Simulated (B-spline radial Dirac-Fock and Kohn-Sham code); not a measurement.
**Core-level shifts of californium with charge state**

The computed values come from an atomic code on a B-spline grid: Dirac-Fock energy differences between relaxed states, corrected for Breit and QED terms. Each ion is free and in its tabulated ground configuration. Correlation and solid-state effects are left out.

Reference: Cf⁶²⁺, [Ar] 3d10 4s2 4p6, with 1s 138726.8 eV, 2p1/2 28886.9 eV, 3s 10372.6 eV, 3d3/2 8100.9 eV, 3d5/2 7851.9 eV. Shifts from it, in eV (a dash: the subshell is empty, belongs to an open shell averaged over j, or its hole state is left out as unreliable):

```
  ion      configuration      1s   2p1/2      3s   3d3/2   3d5/2
Cf⁶³⁺  [Ar] 3d10 4s2 4p5  +133.8  +122.0  +105.0  +106.8  +106.0
Cf⁶⁴⁺  [Ar] 3d10 4s2 4p4  +268.8  +245.0  +210.7  +214.3  +212.8
Cf⁶⁵⁺  [Ar] 3d10 4s2 4p3  +405.0       –  +317.1  +322.5  +320.2
Cf⁶⁶⁺  [Ar] 3d10 4s2 4p2       ?       ?       ?       ?       ?
Cf⁶⁷⁺  [Ar] 3d10 4s2 4p1  +681.0  +619.5  +531.9  +541.2  +537.2
Cf⁶⁸⁺      [Ar] 3d10 4s2  +820.7  +746.4  +640.3  +651.5  +646.8
```

Question: Give the missing shifts for Cf⁶⁶⁺.

Answer: 1s +542.4, 2p1/2 +493.6, 3s +424.1, 3d3/2 +431.5, 3d5/2 +428.4 (eV).
